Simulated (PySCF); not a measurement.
Compound: C6H5N2O (doublet state).
Geometry (GFN2-xTB, Å), atoms numbered from 1 in this order:
```
atom  x, y, z in Å
N1    -1.2030    2.2799   -2.0803
C2    -1.0008    1.4060   -1.3520
C3    -0.7588    0.3659   -0.4851
C4    -1.7884   -0.6120   -0.0053
O5    -1.0841   -1.4931    0.8621
C6     0.1965   -1.1057    0.9035
C7     0.4648   -0.0017    0.1238
C8     1.7430    0.6774   -0.0583
N9     2.8555    0.3916    0.4542
H10   -2.2391   -1.1987   -0.8183
H11   -2.6059   -0.1380    0.5561
H12    0.8466   -1.6911    1.5272
H13    1.7143    1.5367   -0.7230
H14    2.8588   -0.4177    1.0734
```

The hyperfine couplings belong to this conformer and change with its torsions.

The species is `[H]/N=C\C1=COC[C]1C#N` [radical].

Method: PySCF 2.14.0, UKS B3LYP, pcH-1 on C H N O, non-relativistic, mean-field spin-orbit, GIAO. One conformer (not necessarily the lowest) at the GFN2-xTB geometry, without solvent, vibrations or thermal averaging. A GFN2-xTB geometry isn't a minimum of the functional, and hyperfine couplings can be far from their values at a DFT geometry. Stability of the SCF solution: not tested. ⟨S²⟩ is 0.774 where a pure state has 0.75.

Principal values of hyperfine tensors in MHz (contact and dipolar terms together), for some of the nuclei:

| atom | isotope | A1 | A2 | A3 | alike by the symmetry of this geometry |
| --- | --- | --- | --- | --- | --- |
| H10 | 1H | 104.31 | 106.78 | 112.16 | H11 |
| C3 | 13C | 2.53 | 3.74 | 138.08 | none |
| C2 | 13C | -53.44 | -42.66 | -26.97 | none |
| C7 | 13C | -47.05 | -26.05 | -25.14 | none |
| C6 | 13C | -2.23 | -0.75 | 98.32 | none |
| C4 | 13C | -30.17 | -29.36 | -29.11 | none |
| O5 | 17O | -61.55 | 6.62 | 8.62 | none |
| N1 | 14N | -6.11 | -3.24 | 27.66 | none |

Question: Split each tensor into its isotropic and traceless parts, and turn a_iso into mT with g = 2.0033.

Answer: a_iso = (A1 + A2 + A3)/3, Ti = Ai − a_iso; 1 mT corresponds to 28.039 MHz.

| atom | a_iso (MHz) | a_iso (mT) | T1 | T2 | T3 |
| --- | --- | --- | --- | --- | --- |
| H10 | 107.75 | 3.843 | -3.44 | -0.97 | 4.41 |
| C3 | 48.12 | 1.716 | -45.59 | -44.37 | 89.97 |
| C2 | -41.02 | -1.463 | -12.42 | -1.64 | 14.06 |
| C7 | -32.75 | -1.168 | -14.30 | 6.69 | 7.61 |
| C6 | 31.78 | 1.133 | -34.01 | -32.53 | 66.54 |
| C4 | -29.55 | -1.054 | -0.62 | 0.19 | 0.44 |
| O5 | -15.44 | -0.551 | -46.11 | 22.05 | 24.06 |
| N1 | 6.10 | 0.218 | -12.21 | -9.34 | 21.55 |

Question: What spin density at the nucleus of C4 lies behind its contact coupling (g_N = 1.40482)?

Answer: a_FC = (2μ0/3) gₑ μB g_N μN ρ(0)/(2S·h) = 800.24 MHz × g_N × ρ(0)/(2S), with ρ in bohr⁻³. With a_FC = -29.55 MHz and 2S = 1, ρ(0) = -0.02628 bohr⁻³.

Question: H12 (1H, g_N = 5.58569) isn't in the table. Its spin density at the nucleus is -0.006606 bohr⁻³. What is its contact coupling?

Answer: By the same relation, a_FC = -29.5 MHz. Its full tensor has the principal values -46.10, -30.78, -11.71 MHz.

Question: Which nucleus of the table has the largest anisotropic coupling, and what is its form?

Answer: C3: -45.6, -44.4, 90.0 MHz, axial, in the ratio −1:−1:+2, the form that spin in one p orbital centred on that nucleus gives.

Question: In a single crystal, with the field along each principal axis of the tensor of C3 in turn, what first-order splitting does this nucleus give (isotropic g, quadrupole terms neglected)?

Answer: 2 lines (I = 1/2), spaced by |A_i|/(g × 13.996): 0.09, 0.13, 4.92 mT along the axes of A1, A2 and A3.

The PySCF run behind this (14 atoms in its input) took 2.7 min of wall time on one thread of AMD EPYC, with a peak memory of 1.1 GiB. The host was shared, so the time is rough.
